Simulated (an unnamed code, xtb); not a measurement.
## C5H6BF: which of two isomers lies lower

Structure X: `CC1=CC=CB1F`, a singlet. Structure Y: `CC1=CB(F)C=C1`, a singlet. Both are isolated molecules in the gas phase, relaxed with B3LYP-D3(BJ)/def2-SVP.

X (Å):

```xyz
13

C    -0.0173   -1.5980   -1.2406
C     0.3210   -0.8982    0.0355
C    -0.1667    0.2773    0.4820
C     0.4099    0.6715    1.8216
C     1.2933   -0.2294    2.2991
B     1.3290   -1.3453    1.1885
F     2.0512   -2.4555    1.1884
H     0.8836   -1.7558   -1.8594
H    -0.7515   -1.0389   -1.8418
H    -0.4287   -2.6042   -1.0462
H    -0.8983    0.9060   -0.0367
H     0.1107    1.6022    2.3148
H     1.8204   -0.1320    3.2487
```

Y (Å):

```xyz
13

C     0.3805   -0.4549   -1.4230
C     0.3585   -0.7076    0.0469
C    -0.3466   -1.6331    0.7359
C     1.0806   -0.2098    2.2699
C     1.2129    0.1423    0.9787
B     0.0429   -1.4107    2.2400
F    -0.4014   -2.0867    3.2894
H     1.4069   -0.5573   -1.8189
H    -0.2785   -1.1432   -1.9704
H     0.0698    0.5823   -1.6427
H    -1.0239   -2.3480    0.2658
H     1.6045    0.2718    3.0969
H     1.8488    0.9418    0.5829
```

Energies in hartree; the thermal terms are from GFN2-xTB frequencies at re-optimised GFN2-xTB minima (ideal gas, soft modes damped towards free rotors, one conformer each, 298.15 K, 1 atm) and include the zero-point energy:

```
                              X           Y
E, CCSD(T)/def2-SVP  −317.745693  −317.749642
    E, MP2/def2-SVP  −317.658014  −317.662302
  E, MP2/def2-TZVPP  −318.236856  −318.241447
  zero-point energy     0.096783     0.096871
       H(298 K) − E     0.104760     0.104767
       G(298 K) − E     0.065728     0.065916
```

**Question.** Correct the CCSD(T) difference for the basis set by the MP2 change, then work out ΔE, ΔE₀, ΔH and ΔG for X → Y in kJ/mol (1 Eh = 2625.50 kJ/mol) and the equilibrium ratio [Y]/[X].

**Answer.** 1. Differences Y − X: CCSD(T) −0.003949, MP2 in the small set −0.004288, MP2 in the large set −0.004591 Eh.
2. ΔE = −0.003949 + (−0.004591 − (−0.004288)) = −0.004252 Eh = −11.16 kJ/mol.
3. ΔE₀ = ΔE + ΔZPE = −0.004252 + (+0.000088) Eh = −10.93 kJ/mol.
4. ΔH = ΔE + (+0.000007) Eh = −11.15 kJ/mol.
5. ΔG = ΔE + (+0.000188) Eh = −10.67 kJ/mol, so ΔS = (ΔH − ΔG)/T = −1.6 J/(mol K).
6. kT = 0.9442 mEh, so K = [Y]/[X] = exp(−ΔG/kT) = exp(+4.30) ≈ 74.

Structure Y is favoured at this temperature. An error of 4 kJ/mol in ΔG would change K by a factor of 5. Mirror images and further conformers aren't counted.

As drawn, both hold the same kinds of bond in the same numbers.

Other levels gave ΔE = −9.4 (GFN2-xTB); −7.4 (HF/STO-3G, GFN2-xTB geometries); −12.3 (r2SCAN-D4/def2-SVP, GFN2-xTB geometries); −10.1 (B3LYP-D3(BJ)/def2-SVP); −10.8 (HF/def2-SVP); −11.3 (MP2/def2-SVP); −10.4 (CCSD(T)/def2-SVP) kJ/mol. The correlated steps freeze 7 core orbitals. Programs: unnamed code, xtb 6.7.1.

Wall times with 13 atoms in the input: unnamed code (10 runs), 0.34 to 34 s each. They ran on 2 threads of Intel Xeon Platinum 8259CL (Skylake/Cascade Lake). The hosts were shared, and the unnamed code was a development build.
